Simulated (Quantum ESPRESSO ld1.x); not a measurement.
All-electron atom: Cf75+ in [Ar] 3d5. All-electron calculation, scalar-relativistic Kohn-Sham, revPBE, spin-unpolarised, spherical densities, point nucleus. Program: ld1.x of Quantum ESPRESSO 7.5.

Normalised radial functions P(r) = r R(r), r in bohr:

```
   r/bohr * 2s (the largest magnitude, 4.46, reaches the edge; | marks zero)
 0.001158                             |        *
 0.001472                             |          *
 0.001857                             |           *
 0.002341                             |            *
 0.002977                             |             *
 0.003754                             |              *
 0.004734                             |              *
  0.00597                             |              *
  0.00759                             |            *
 0.009571                             |         *
  0.01207                             |     *
  0.01522                            *|
  0.01935                     *       |
   0.0244             *               |
  0.03078      *                      |
  0.03881  *                          |
  0.04934  *                          |
  0.06223      *                      |
  0.07848             *               |
  0.09976                    *        |
   0.1258                         *   |
   0.1587                            *|
   0.2001                             *
   0.2544                             *
   0.3208                             *
   0.4046                             *
   0.5102                             *
   0.6486                             *
   0.8179                             *
```

2s: eigenvalue -31915 eV, 1 radial node at r = 0.0149 bohr, <r> = 0.0517 bohr, 90 % of the charge inside 0.0809 bohr.

The calculation behind this took 0.97 s of wall time on one thread of Intel Xeon at 2.6 GHz. The host was shared with other jobs, which can slow a run.
